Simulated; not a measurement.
The numbers below are computed, except where a source is named.
Th, configuration [Rn] 6d2 7s2.

Code: a radial shooting solver on a logarithmic mesh with Libxc functionals. Model: Dirac Kohn-Sham, PBE, spin-unpolarised, spherical densities, finite nucleus; open shells fill j = l - 1/2 first; Fermi nuclear charge, rms radius 5.7848 fm.

Energy parts (hartree):
| part | energy |
|---|---|
| total | -26522.1397 |
| kinetic | 32072.0100 |
| electron-nucleus | -68064.1835 |
| Hartree | 9929.3545 |
| exchange-correlation | -459.3207 |

Orbitals (lengths in bohr, moments of r in powers of bohr):
| orbital | occ. | eigenvalue (hartree) | <r^4> | <1/r> | small-component weight |
|---|---|---|---|---|---|
| 1s1/2 | 2 | -4030.074 | 2.205e-07 | 117.8 | 1.21e-01 |
| 2s1/2 | 2 | -746.5561 | 0.00003025 | 29.65 | 2.84e-02 |
| 2p1/2 | 2 | -720.0232 | 0.00001738 | 29.63 | 2.85e-02 |
| 2p3/2 | 4 | -593.8794 | 0.00003171 | 22.22 | 2.43e-02 |
| 3s1/2 | 2 | -187.0657 | 0.001078 | 10.82 | 9.71e-03 |
| 3p1/2 | 2 | -174.8625 | 0.0009164 | 10.73 | 9.67e-03 |
| 3p3/2 | 4 | -145.9726 | 0.001421 | 8.776 | 8.44e-03 |
| 3d3/2 | 4 | -126.2426 | 0.0009056 | 8.678 | 8.33e-03 |
| 3d5/2 | 6 | -120.3129 | 0.001028 | 8.274 | 8.02e-03 |
| 4s1/2 | 2 | -47.01007 | 0.02218 | 4.631 | 3.49e-03 |
| 4p1/2 | 2 | -41.52166 | 0.02270 | 4.524 | 3.39e-03 |
| 4p3/2 | 4 | -34.07651 | 0.03397 | 3.850 | 2.92e-03 |
| 4d3/2 | 4 | -25.22274 | 0.03627 | 3.667 | 2.71e-03 |
| 4d5/2 | 6 | -23.84528 | 0.04061 | 3.526 | 2.59e-03 |
| 4f5/2 | 6 | -12.23371 | 0.04570 | 3.248 | 2.25e-03 |
| 4f7/2 | 8 | -11.88256 | 0.04832 | 3.195 | 2.20e-03 |
| 5s1/2 | 2 | -10.33558 | 0.4179 | 2.034 | 1.09e-03 |
| 5p1/2 | 2 | -8.24233 | 0.5092 | 1.923 | 9.98e-04 |
| 5p3/2 | 4 | -6.53736 | 0.7680 | 1.677 | 8.41e-04 |
| 5d3/2 | 4 | -3.46195 | 1.363 | 1.453 | 6.56e-04 |
| 5d5/2 | 6 | -3.21086 | 1.543 | 1.401 | 6.22e-04 |
| 6s1/2 | 2 | -1.66467 | 10.01 | 0.8628 | 2.67e-04 |
| 6p1/2 | 2 | -1.06196 | 16.40 | 0.7637 | 2.13e-04 |
| 6p3/2 | 4 | -0.77534 | 27.36 | 0.6626 | 1.67e-04 |
| 6d3/2 | 2 | -0.11992 | 235.2 | 0.4208 | 6.75e-05 |
| 6d5/2 | 0 | -0.10117 | 302.3 | 0.3973 | 6.02e-05 |
| 7s1/2 | 2 | -0.15899 | 549.8 | 0.3076 | 3.69e-05 |

The highest occupied level is 6d3/2 at -3.263 eV. The density falls to 0.001 e/bohr^3 at r = 5.46 bohr. The electron density at the nucleus is 5.217e+06 e/bohr^3. For comparison, the ionisation energy in NIST's Atomic Spectra Database is 6.307 eV (measured). In exact Kohn-Sham theory the highest level is minus the ionisation energy, but local and semilocal functionals leave it too shallow, through self-interaction and a potential that decays too fast; potentials with the right tail come closer.

Beside tabulated values, note that spin-unpolarised runs miss the spin-polarisation part of the exchange energy of open shells.

The run behind this took 0.18 s on one thread (processor not recorded).
